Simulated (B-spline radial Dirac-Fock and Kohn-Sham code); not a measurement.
# Mt⁹¹⁺: scattering cross sections and density moments

System: the Mt⁹¹⁺ ion in the configuration [Ne] 3s2 3p6 (predicted ground configuration).

Model: relativistic Hartree-Fock (Dirac-Fock) wave functions, averaged over the configuration. Program: a radial finite-basis atomic code.

```
Sum of ⟨r⟩                          : 1.236 bohr
Sum of ⟨r²⟩                         : 0.1318 bohr²
Sum of ⟨1/r⟩                        : 763.19 per bohr
Langevin diamagnetic susceptibility : -0.104 × 10⁻⁶ cm³/mol
Lamb shielding (α²/3)Σ⟨1/r⟩         : 13550 ppm
```

Coherent scattering is the Thomson cross section weighted by f₀², without anomalous dispersion; incoherent scattering is Klein-Nishina weighted by S. The Lamb formula is the non-relativistic shielding expression. Electron correlation is left out. A dash stands where the photon energy is too low for the impulse approximation behind that column.

| hν (keV) | coherent (b) | incoherent (b) | incoherent per electron (b) |
| --- | --- | --- | --- |
| 2 | 215.2 | – | – |
| 5 | 213.7 | – | – |
| 8.0478 | 210.7 | – | – |
| 10 | 208.2 | – | – |
| 17.4793 | 194.5 | – | – |
| 30 | 163.3 | – | – |
| 50 | 115.0 | – | – |
| 1000 | 1.454 | 3.548 | 0.197 |

Values without a named source are computed, but for edge energies of neutral atoms, which are taken from tables.
